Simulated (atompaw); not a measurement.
**Pseudopotential generation for hafnium (Hf): PAW (atompaw), LDA (PW92), scalar-relativistic.**

- Element: Hf
- Generator: atompaw 4.2.0.5
- Type: PAW
- Functional: LDA (PW92)
- Relativity: scalar-relativistic
- Frozen core: [Kr] 4d10
- Valence charge: 26
- Reference configuration: 4f14 5s2 5p6 5d2 6s2 6p0
- Partial waves: 5s (bound): rc 1.20 bohr; 6s (bound): rc 2.10 bohr; 5p (bound): rc 1.50 bohr; 6p (bound, empty): rc 3.00 bohr; 5d (bound): rc 3.00 bohr; 5d channel at 0.85 Ry: rc 3.00 bohr; 4f (bound): rc 0.55 bohr; 4f channel at 0.8 Ry: rc 0.55 bohr
- Local potential: ultrasoft scheme with l = 4 at 0 Ry, radius 2.10 bohr
- Core correction: smooth core density matched at 1.55 bohr
- Augmentation charge: sinc compensation charge, radius 2.45 bohr; PAW radius 3.00 bohr; waves and projectors: custom rrkj gramschmidtortho

All-electron outer shells of the reference configuration (LDA (PW92), scalar-relativistic, ld1.x):

| shell | level (eV) | outermost node (bohr) | outermost maximum (bohr) |
| --- | --- | --- | --- |
| 4p | -378.36 | 0.25 | 0.46 |
| 4d | -206.47 | 0.23 | 0.47 |
| 5s | -67.18 | 0.55 | 1.01 |
| 5p | -35.71 | 0.60 | 1.16 |
| 4f | -17.03 | – | 0.45 |
| 6s | -5.26 | 1.37 | 2.89 |
| 5d | -2.87 | 0.67 | 1.71 |
| 6p | -1.47 | 1.66 | 4.05 |

**Question.** Does the generator finish with these settings?

**Answer.** No. atompaw 4.2.0.5 stopped with "atompaw: The overlap operator has at least one negative eigenvalue!": the overlap operator built from these waves and projectors is not positive definite.

The atompaw run behind this lasted 31 s of wall time on one thread (processor not recorded).
